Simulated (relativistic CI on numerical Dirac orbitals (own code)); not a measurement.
Sensitivity of the levels of Bk XXXVII to α and to the nuclear radius

Calculated at this level of theory: Dirac-Coulomb-Breit CI, KLI orbitals optimised for each configuration, derivatives by finite differences, unscaled Slater integrals, QED left out (own radial code, finite nucleus).

Configuration list (outside the closed core [Kr] 4d10): 4f¹⁴5s, 4f¹⁴5p, 4f¹⁴5d, 4f¹³5s², 4f¹⁴5f, 4f¹²5s5p², 4f¹³5s5p, 4f¹³5p². Levels of other configurations are missing.

With x = (α/α₀)² − 1 an excitation energy changes as ω = ω₀ + qx; K = 2q/ω₀ is the relative enhancement. Terms are leading LS components, so labels can repeat. The field-shift factor is F = δν/δ⟨r²⟩ for the transition from the lowest level.

Lowest level 4f¹⁴5s ²S1/2.

```tsv
Level	ω₀ (cm⁻¹)	q (cm⁻¹)	F (GHz/fm²)
4f¹⁴5p ²P°1/2	647061	169000	-5580
4f¹⁴5p ²P°3/2	1495201	1.409e+06	-6410
4f¹³5s² ²F°7/2	1712757	-1.925e+06	6650
4f¹³5s² ²F°5/2	1840589	-1.808e+06	6670
4f¹³5s5p ⁴D7/2	2285824	-1.771e+06	1100
4f¹³5s5p ²G7/2	2333917	-1.752e+06	1070
4f¹³5s5p ²G9/2	2334366	-1.758e+06	1080
4f¹³5s5p ²D5/2	2338936	-1.755e+06	1070
4f¹³5s5p ⁴G5/2	2415694	-1.653e+06	1120
4f¹³5s5p ²G7/2	2464157	-1.64e+06	1090
4f¹³5s5p ⁴F3/2	2465776	-647700	-512
4f¹³5s5p ²D5/2	2465934	-1.631e+06	1090
4f¹⁴5d ²D3/2	2489038	476000	-4780
4f¹⁴5d ²D5/2	2640477	1.629e+06	-6370
4f¹³5p² ²F°7/2	3019472	-1.587e+06	-4530
4f¹³5s5p ⁴G11/2	3138636	-504500	213
4f¹³5s5p ²D3/2	3151629	-497900	199
4f¹³5p² ²F°5/2	3151841	-1.467e+06	-4520
4f¹³5s5p ⁴D5/2	3156138	-500500	205
4f¹³5s5p ²F7/2	3163238	-502000	208
4f¹³5s5p ⁴F9/2	3164177	-501900	208
4f¹³5s5p ²G9/2	3249393	-517100	286
4f¹³5s5p ²D5/2	3249409	-517200	285
```

At this charge energies of transitions that change n are usually good to better than 1 %, and those within a shell (Δn = 0) to a few per cent.

(1) Which transition from the lowest level has the largest |K|?

## Answers

(1) 4f¹³5s² ²F°7/2 at 1712757 cm⁻¹, K = -2.25.
